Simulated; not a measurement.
Species: No2+. Configuration: [Hg] 5f14 6p5 7s1 (not the ground configuration). Method: Dirac Kohn-Sham, HCTH/407, spin-unpolarised, spherical densities, finite nucleus; open shells fill j = l - 1/2 first; Fermi nuclear charge, rms radius 5.9 fm (estimated from 0.836 A^(1/3) + 0.57 fm); computed with a radial shooting solver on a logarithmic mesh with Libxc functionals.

X-ray form factor f0, the Fourier transform of the density (f0(0) = 100):

sin(theta)/lambda (1/angstrom)  f0 (electrons)
0.05                                    98.973
0.1                                     96.177
0.15                                    92.225
0.2                                     87.677
0.25                                    82.907
0.3                                     78.166
0.4                                     69.388
0.5                                     61.975
0.6                                     55.902
0.8                                     46.745
1                                       40.152
1.25                                    33.927
1.5                                     28.911
2                                       21.169

Run time: the calculation behind this took 0.31 s of wall time on one thread (processor not recorded).
